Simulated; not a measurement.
C2H6Cu2⁺, that is (CuMe)2 ring with one electron fewer. Total charge 1; doublet. Geometry PBE0-D4/def2-SVP, that of the neutral singlet; atoms count from 1.

```xyz
10

Cu    0.898   -0.549    0.021
C     0.666    1.703   -0.439
Cu   -0.984    0.641   -0.030
C    -0.653   -1.718    0.441
H     0.801    2.520    0.288
H     0.613    2.145   -1.447
H     1.677    1.191   -0.438
H    -0.767   -2.536   -0.291
H    -0.576   -2.165    1.446
H    -1.674   -1.232    0.449
```

**Question.** Estimate the Mulliken populations from the PBE0/def2-TZVP orbitals of the program.

**Answer.** 
| atom | charge (e) | spin (α − β) | d electrons |
| --- | --- | --- | --- |
| Cu1 | 0.28 | 0.24 | 9.72 |
| C2 | -0.40 | 0.30 | – |
| Cu3 | 0.33 | 0.19 | 9.75 |
| C4 | -0.40 | 0.31 | – |
| H5 | 0.20 | 0.00 | – |
| H6 | 0.20 | 0.00 | – |
| H7 | 0.20 | -0.01 | – |
| H8 | 0.20 | 0.00 | – |
| H9 | 0.20 | 0.00 | – |
| H10 | 0.18 | -0.01 | – |
Mulliken values depend strongly on the basis.

**Question.** Where does the spin sit?

**Answer.** Summed by element: Cu 0.43, C 0.60, H -0.03, of 1 unpaired in all. Largest on single atoms: C4 0.31, C2 0.30, Cu1 0.24.

**Question.** And the Mayer bond orders between heavy atoms (over 0.3)?

**Answer.** Cu1–C2 0.40 (2.31 Å); Cu1–Cu3 0.47 (2.23 Å); Cu1–C4 0.76 (1.99 Å); C2–Cu3 0.73 (2.00 Å); Cu3–C4 0.31 (2.43 Å).
